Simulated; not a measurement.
# 1,2-elimination

Start structure (CH₇BN₂, singlet), relaxed at PBE0-D4/def2-TZVP:

```xyz
11
angstrom
B 0.3176 -0.7170 0.3768
N 1.6304 -1.2315 0.4424
N -0.0034 0.4783 -0.2926
C -1.3184 1.0563 -0.3942
H 0.7175 1.0102 -0.7534
H -0.5656 -1.3257 0.9161
H 1.8393 -2.0852 0.9242
H 2.4352 -0.7981 0.0252
H -2.0297 0.4142 0.1263
H -1.6518 1.1476 -1.4344
H -1.3711 2.0509 0.0635
```

The step: CH₇BN₂ ([CH3][NH][BH][NH2]) → CH₄BN ([BH][N][CH3]) + NH₃ (still joined by a long B–N bond); bonds formed: N2–H5; bonds broken: N3–H5; bonds weakened to dative contacts: B1–N2. Program: an electronic-structure code. Basis: def2-TZVPP and def2-QZVPP. Cores are frozen in the correlated methods. Extrapolation: Hartree–Fock as exp(−7.88 √X), correlation as X^−2.97. Energies below are by CCSD(T) at an estimated basis limit (MP2 extrapolated from triple and quadruple zeta, plus CCSD(T) − MP2 in triple zeta).

Q: What are the electronic barrier and the energy of the step, from the start structure to the end structure? (An estimate is asked for; the value comes from the calculation.)

A: Computed: Barrier 2.512 eV; step energy 2.003 eV (uphill); reverse barrier, their difference, 0.509 eV. Barrier and step energy count from the start structure, the reverse barrier from the end structure.

The saddle point: One imaginary mode of 1474i cm⁻¹.
```csv
pair,start (Å),saddle (Å),end (Å)
N2–H5,2.70,1.24,1.02
B1–N2,1.41,1.57,1.62
N3–H5,1.01,1.41,2.26
```

Zero-point energy (harmonic, PBE0-D4): ZPE is 2.588 eV at the start and 2.444 eV at the saddle, so the barrier goes from 2.512 to 2.368 eV.

First-order rate constant out of the start structure at 698 K by transition-state theory, with harmonic vibrational free energies alone and no tunnelling: ΔA‡ = 2.432 eV, so k = (kB T/h) exp(−ΔA‡/kB T) ≈ 10^-4 s⁻¹ (an order of magnitude at best: rotation, the number of equivalent paths and anharmonicity are left out).

No T1 diagnostic of these runs exceeds 0.015.

Labels in which every atom is bracketed show which atoms are joined, not bond orders.

For scale, one of the runs: CCSD(T)/def2-TZVPP, 222 basis functions, launched by `dft run in.yaml --threads 4 --pin off --events-out ev --progress --plain --max-ram 9574MiB`. Hardware: 4 CPU threads of an Arm Neoverse V1, shared host. Wall time 52 s; peak host memory 3.7 GiB.
